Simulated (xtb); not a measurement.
thiolane (C4H8S), SMILES C1CCSC1. All values are semi-empirical tight-binding results from xtb (GFN2-xTB unless named), good for trends rather than for accurate numbers. Geometry optimised at GFN2-xTB. Other conformers were not sampled.

```
Property                                       Result
--------------------------------------  -------------
point group as xtb finds it                        C2
orbital gap                                   3.91 eV
zero-point energy                       70.0 kcal/mol
G − E(el) at 298.15 K (modified RRHO)   52.4 kcal/mol
static polarisability (D4 model)           66.3 bohr³
solvation energy, GFN2-xTB/ALPB(water)  -0.1 kcal/mol
solvation energy, GFN2-xTB/ALPB(dmso)   -4.6 kcal/mol
```
